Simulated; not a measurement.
A geometry relaxed with PBE-D3(BJ)/def2-TZVP run with an electronic-structure code, charge 0, multiplicity 1:

```xyz
10

C      1.5415     0.7179     0.0294
H     -2.1999     0.7404     0.5257
H      0.0436    -0.8148     1.9466
C     -1.6364     0.0447    -0.1136
Si     0.0858    -0.2379     0.5686
H     -1.5835     0.4658    -1.1268
H     -2.1990    -0.8998    -0.1560
C      1.5438    -0.5202    -0.4888
H      2.1996     1.5864    -0.0341
H      2.2045    -1.0825    -1.1511
```

### Question
Write the SMILES of this molecule.

### Answer
`C[SiH]1C=C1`
